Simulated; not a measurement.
A set of 12 reactions (substitution), with CCSD(T)/CBS values in kJ/mol:

| reaction | ΔE |
| --- | --- |
| `C[CH2][SnH2][SiH3]` + H₂S → `CCS` + `[SiH3][SnH3]` | 28.8 |
| `C=COC` + `BNC` → `BN(C)C=C` + CH₃OH | -13.7 |
| `C[SiH]1[SiH2][SiH2]1` + `C=C=CO` → `C=C=COC` + `[SiH2]1[SiH2][SiH2]1` | 77.3 |
| `ClC1=NCC1` + NH₃ → `NC1=NCC1` + HCl | -29.9 |
| `O=Cc1cccs1` + `NC(F)[SiH3]` → `O=CNC(F)[SiH3]` + `c1ccsc1` | -22.3 |
| `C[N](C)[AlH][Cl]` + `C=C(O)S` → `C=C(S)OC` + `C[NH][AlH][Cl]` | 12.6 |
| `C[CH](C)[AlH][OH]` + `[OH][GaH][OH]` → `C[O][GaH][OH]` + `C[CH2][AlH][OH]` | 54.2 |
| `C=C(F)[NH][SnH3]` + HCl → `C=C(F)Cl` + `[NH2][SnH3]` | 50.2 |
| `[CH3][In]([CH3])[CH3]` + `SSS` → `CSSS` + `[CH3][InH][CH3]` | 19.9 |
| `C#CC(C)(C)C` + `[OH][Ge][Cl]` → `CC(C)(C)[O][Ge][Cl]` + `C#C` | 47.1 |
| `CBC(O)F` + H–F → `OC(F)F` + `BC` | 13.8 |
| `C=CN(C)[SiH2]Cl` + `[NH2][GaH2]` → `C=C[NH][GaH2]` + `CN[SiH2]Cl` | 9.8 |

Gas-phase electronic energies from the program, PBE0-D4/def2-TZVP geometries. CCSD(T)/CBS adds triple-zeta CCSD(T) − MP2 to the extrapolated MP2 energy (def2 sets, frozen cores). This one scheme is used for every species. DFT in def2-TZVPP. B3LYP here is the variant with VWN-RPA as its local correlation; programs differ in this. def2 core potentials past Kr. For Ga, Ge, In, Sn outer-core shells are correlated without core-valence functions, which leaves a few kJ/mol of doubt a bond. Scalar relativity is left out up to krypton. Each species was taken in one conformer, which may not be the lowest.

(1) Give the mean, mean absolute and largest difference (level minus CCSD(T)/CBS, kJ/mol) for: PBE-D4, r2SCAN-D4, PBE0-D4, B2PLYP, PBE, r2SCAN, B3LYP, SCS-MP2/def2-TZVPP, CCSD/def2-TZVPP, CCSD(T)/def2-TZVPP, HF/def2-QZVPP, MP2/def2-QZVPP, SCS-MP2/def2-QZVPP, CCSD/CBS(def2). (Estimate.)

The largest T1 diagnostic in the set is 0.015, for `O=Cc1cccs1` (customary mark 0.02).

CCSD(T)/CBS is a level of theory with its own doubt, and the functionals carry their triple-zeta basis error, so these figures describe this set and don't rank the functionals.

## Answers

(1) The calculation gave: 
```
             level  mean  mean absolute  largest
            PBE-D4  -1.9            4.5     -8.8
         r2SCAN-D4  -2.9            4.8    -15.0
           PBE0-D4  -2.3            5.0     -9.6
            B2PLYP  -2.9            4.8    -12.0
               PBE  -2.5            6.3    -12.0
            r2SCAN  -3.1            5.4    -16.3
             B3LYP  -4.7            7.5    -15.3
SCS-MP2/def2-TZVPP  -0.8            2.7     -9.2
   CCSD/def2-TZVPP  -1.9            3.5    -10.6
CCSD(T)/def2-TZVPP  -1.2            2.0     -8.3
     HF/def2-QZVPP  -9.2           13.9    -36.4
    MP2/def2-QZVPP   2.5            3.1      8.8
SCS-MP2/def2-QZVPP   0.0            1.8      6.9
    CCSD/CBS(def2)  -0.7            1.6     -3.5
```

Wall-clock times of runs on species here (2 to 16 atoms): PBE-D4/def2-TZVPP single point (47 runs), 0.2 to 6.5 s each on 2 to 4 threads, plus one NVIDIA H100 GPU for 3 of the runs; r2SCAN-D4/def2-TZVPP single point (47 runs), 0.45 to 12 s each on 2 to 4 threads, plus one NVIDIA H100 GPU for 3 of the runs; MP2/def2-QZVPP single point (37 runs), 3.8 to 55 s each on 2 to 4 threads, plus one NVIDIA H100 GPU for 4 of the runs; PBE0-D4/def2-TZVP vibrational analysis (39 runs), 1.2 s to 6 min each on 2 to 4 threads, plus one NVIDIA H100 GPU for 4 of the runs. They ran on various AMD EPYC, Arm Neoverse and Intel Xeon processors (where recorded). Some hosts and some GPUs were shared, and the program was a development build.
